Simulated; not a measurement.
Cost and result for the atomization energy of CH8O2Si2, SMILES `C[SiH](O)[SiH2]O` (13 atoms, 12 bonds).

```xyz
13

C     0.138   -1.172    1.563
Si   -0.102    0.482    0.746
O    -1.593    1.034    1.222
Si   -0.018    0.313   -1.597
O     1.528   -0.139   -1.990
H     1.103   -1.598    1.274
H     0.117   -1.071    2.650
H    -0.648   -1.869    1.264
H     0.966    1.431    1.187
H    -1.839    1.921    0.957
H    -0.375    1.614   -2.247
H    -1.009   -0.682   -2.112
H     1.732   -0.264   -2.918
```

Charge 0, multiplicity 1. The structure was optimised at the PBE0-D4/def2-TZVP level. It is one conformer, not always the lowest. Program: an electronic-structure code. All runs use 2 threads of an AMD EPYC 7R13 on a shared host and a share of an NVIDIA H100 80 GB. Times are those of one run each, without the atoms' runs, and a repeat can differ threefold. Electronic energies, without spin–orbit coupling; frozen cores. CCSD(T)/CBS adds CCSD(T) − MP2 in def2-TZVPP to the MP2 limit, and its time is that of the two runs behind it. T1 = 0.011. B3LYP takes the VWN-RPA correlation (the form of Gaussian; ORCA's B3LYP/G).

CCSD(T)/CBS is a level of theory with its own doubt, some kJ/mol a heavy atom from the limit and from the frozen cores, so smaller differences don't rank the functionals.

```
                             level  functions  wall time
   PBE-D4/def2-TZVPP (with forces)        289      2.2 s
                ωB97X-V/def2-TZVPP        289      2.2 s
 B3LYP-D4/def2-TZVPP (with forces)        289      2.2 s
                PBE0-D4/def2-TZVPP        289      2.4 s
r2SCAN-D4/def2-TZVPP (with forces)        289      2.4 s
                 B2PLYP/def2-TZVPP        289      2.5 s
  ωB97M-V/def2-TZVPP (with forces)        289      2.9 s
                    MP2/def2-QZVPP        551        3 s
                CCSD(T)/def2-TZVPP        289      3.2 s
                 CCSD(T)/CBS(def2)          –      6.2 s
```

Q: What atomization energy does each give, and how far from CCSD(T)/CBS? (An estimate is asked.)

A: Computed: 
```tsv
level	atomization (kJ/mol)	difference from CCSD(T)/CBS	per bond
PBE-D4/def2-TZVPP (with forces)	4672.3	0.3	0.0
ωB97X-V/def2-TZVPP	4671.9	-0.1	0.0
B3LYP-D4/def2-TZVPP (with forces)	4640.9	-31.1	-2.6
PBE0-D4/def2-TZVPP	4609.7	-62.3	-5.2
r2SCAN-D4/def2-TZVPP (with forces)	4654.9	-17.1	-1.4
B2PLYP/def2-TZVPP	4595.1	-76.9	-6.4
ωB97M-V/def2-TZVPP (with forces)	4660.5	-11.5	-1.0
MP2/def2-QZVPP	4671.9	-0.1	0.0
CCSD(T)/def2-TZVPP	4541.4	-130.6	-10.9
CCSD(T)/CBS(def2)	4672.0	0.0	0.0
```

The D4 term adds +42.8 kJ/mol with B3LYP and +22.8 kJ/mol with PBE0; it sums over pairs of atoms, weighted by their polarisabilities, and B3LYP, whose exchange is more repulsive, gets the larger term. In def2-TZVPP, CCSD(T) changes the Hartree–Fock value by +1116.6 kJ/mol (the triples alone add +55.4 kJ/mol) and MP2 changes it by +1168.9 kJ/mol; breaking electron pairs costs correlation energy, which Hartree–Fock lacks. From PBE to PBE0 (25 % exact exchange), in def2-TZVPP and without D4, the atomization energy moves by −58.8 kJ/mol: exact exchange takes away binding that semilocal exchange gives to molecules.
